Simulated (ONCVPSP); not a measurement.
# Lu (Z = 71) ONCV: all-electron and pseudo phase curves

* Element: Lu
* Generator: ONCVPSP 4.0.1
* Type: optimised norm-conserving Vanderbilt (ONCV)
* Functional: LDA (Perdew-Wang 92)
* Relativity: fully relativistic
* Frozen core: [Kr]
* Valence charge: 35
* Reference configuration: 4d10 4f14 5s2 5p6 5d2 6s1
* Partial waves: 5s+6s: rc 1.90 bohr, ncon 3, nbas 6, qcut 7.2 1/bohr, 2 projectors; 5p: rc 1.60 bohr, ncon 4, nbas 9, qcut 8.9 1/bohr, 2 projectors, debl 3.9 Ha; 4d+5d: rc 0.80 bohr, ncon 3, nbas 7, qcut 22.2 1/bohr, 2 projectors; 4f: rc 0.80 bohr, ncon 5, nbas 9, qcut 24.7 1/bohr, 3 projectors, debl 3.9 Ha
* Local potential: polynomial inside 0.80 bohr (lpopt 5, dvloc0 0 Ha)
* Core correction: Teter function, fcfact 3.5, rcfact 1.8

Open shells are filled in proportion to 2j + 1.

The phase is arctan(r·R′/R) of the radial function R(r), unwrapped; energies in Ha, scanned from -9 to 5 Ha. A pole is an energy at which the radial function vanishes at the test radius. The pseudo phase is shifted by a multiple of π to meet the all-electron one at the reference energy, and phase errors are pseudo minus all-electron; the curves can meet again beyond the range given. Levels narrower than the energy grid can be missing from the lists of poles.

```csv
channel,radius (bohr),reference energy (Ha),"poles, all-electron","poles, pseudo",unbroken range about the reference energy with phases within 0.05 rad,phase error 1 Ha above the reference energy (rad)
s,1.93,-0.17,-1.89,"-1.89, 4.92",the whole range,-0.001
p3/2,1.62,-1.06,0.62,0.61,the whole range,-0.000
p1/2,1.62,-1.32,0.01,"0.01, 4.28",below 4.0,-0.000
d5/2,0.81,-0.05,-3.90,-3.90,the whole range,-0.000
d3/2,0.81,-0.06,-4.47,-4.47,the whole range,+0.000
f7/2,0.81,-0.30,2.97,2.97,the whole range,-0.000
f5/2,0.81,-0.35,2.83,2.83,the whole range,-0.000
```

Note: ghosts flagged at negative energy: s at -304.9 eV; GHOST(+) flagged for p3/2 at 56.4 eV, p1/2 at 116.6 eV. A true bound ghost makes a file unfit for plane-wave use.

Phases in the p3/2 channel:

```tsv
E (Ha)	all-electron	pseudo
-8.96	1.381	1.381
-8.60	1.375	1.375
-8.24	1.369	1.368
-7.88	1.361	1.361
-7.52	1.354	1.353
-7.16	1.345	1.345
-6.80	1.335	1.335
-6.44	1.324	1.323
-6.08	1.311	1.311
-5.72	1.296	1.296
-5.36	1.278	1.278
-5.00	1.257	1.257
-4.64	1.232	1.231
-4.28	1.199	1.198
-3.92	1.156	1.155
-3.56	1.097	1.096
-3.20	1.012	1.011
-2.84	0.877	0.876
-2.48	0.643	0.642
-2.12	0.217	0.215
-1.76	-0.398	-0.399
-1.40	-0.888	-0.888
-1.04	-1.163	-1.163
-0.68	-1.320	-1.320
-0.32	-1.419	-1.420
0.04	-1.490	-1.490
0.40	-1.543	-1.544
0.76	-1.588	-1.588
1.12	-1.627	-1.627
1.48	-1.664	-1.664
1.84	-1.701	-1.702
2.20	-1.741	-1.740
2.56	-1.786	-1.786
2.92	-1.841	-1.841
3.28	-1.913	-1.913
3.64	-2.014	-2.014
4.00	-2.171	-2.169
4.36	-2.437	-2.432
4.72	-2.893	-2.884
```

Run time: the ONCVPSP run behind this took 13 s of wall time on one thread (processor not recorded).
